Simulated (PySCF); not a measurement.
## Spectroscopy problems

PySCF 2.14.0 with density-fitted response routines calculation with geometry: GFN2-xTB, GIAO PBE0/pcSseg-1 shieldings and couplings computed with B3LYP/pcJ-1 (spin–dipole term left out of most H,H and C,H couplings); one conformer, gas phase, no relativistic terms, averaged over atoms made equivalent by symmetry, fast rotation or ring inversion.

Shifts are taken against calculated references (same method and geometry level): 1H, 13C vs TMS. Multiplet labels drop J under 1 Hz and among equivalent protons, and merge close values. Unscaled 3J(H,H) run several per cent high. Splittings of carbon signals by F and P are missing where no couplings were computed. Where no couplings were computed, multiplicities follow the n + 1 count of equivalent neighbours, and m marks all less simple cases (inequivalent or close neighbours, rings, F or P nearby). Shifts are as computed. Against solution values, carbons near 30 ppm lie about +3 ppm off and those near 130 ppm about +5 ppm. Of 1211 compounds with measured shifts, 218 miss one by over three times the rms of a fit or turn the order of signals round; such compounds aren't used in these exercises.

Q: C8H7F3. 1H NMR (300 MHz, computed): δ 7.92 (m, 2H), 7.69 (m, 2H), 7.10 (m, 1H), 5.99 (m, 2H). 13C{1H} NMR (computed): δ 146.6, 141.3, 131.1, 128.4, 121.1, 86.6. What is it?

A: `FCc1ccc(C(F)F)cc1`. Rings plus π bonds: 4 (1 ring in the answer). 6 carbon signals for 8 carbons: some carbons are equivalent by symmetry or fast rotation. Carbon types of the structure: 2 × C, 5 × CH, 1 × CH2, which accounts for all hydrogens. δC 146.6, 141.3: substituted aromatic carbon. δC 131.1, 128.4: aromatic CH; the aromatic region. δC 121.1: sp3 CH bonded to 2 F, on an aromatic ring; 2 electronegative neighbours deshield it. δC 86.6: sp3 CH2 bonded to F, on an aromatic ring; the inductive effect lowers its shielding.

This is the structure that produced the data.

Q: C4H7N3. 1H NMR (400 MHz, computed): δ 7.64 (s, 2H), 4.53 (q, J = 7.6 Hz, 2H), 1.47 (t, J = 7.6 Hz, 3H). 13C{1H} NMR (computed): δ 138.5 (CH), 51.7 (CH2), 19.5 (CH3). Identify the compound.

A: `n1n(CC)ncc1`. The formula gives 3 degrees of unsaturation (1 ring in the answer). 3 carbon signals for 4 carbons: some carbons are equivalent by symmetry or fast rotation. Carbon types of the structure: 2 × CH, 1 × CH2, 1 × CH3, which accounts for all hydrogens. δC 138.5: aromatic CH next to a ring nitrogen. δC 51.7: sp3 CH2 bonded to N; deshielded by the electronegative neighbour. δH 7.64: hydrogen on an aromatic CH next to a ring nitrogen; aromatic region. δH 4.53: hydrogen on an sp3 CH2 bonded to N; its carbon carries N, an electronegative neighbour. The protons at 1.47 and 4.53 share a coupling of 7.6 Hz (vicinal).

This is the structure that produced the data.

Wall-clock times: PBE0/pcSseg-1 NMR shielding (2 runs, 14 to 18 atoms), 47 s to 1.8 min each; B3LYP/pcJ-1 indirect spin-spin coupling (14 atoms), 2.3 min. They ran on one thread (processor not recorded). Each time covers all that its run computed.
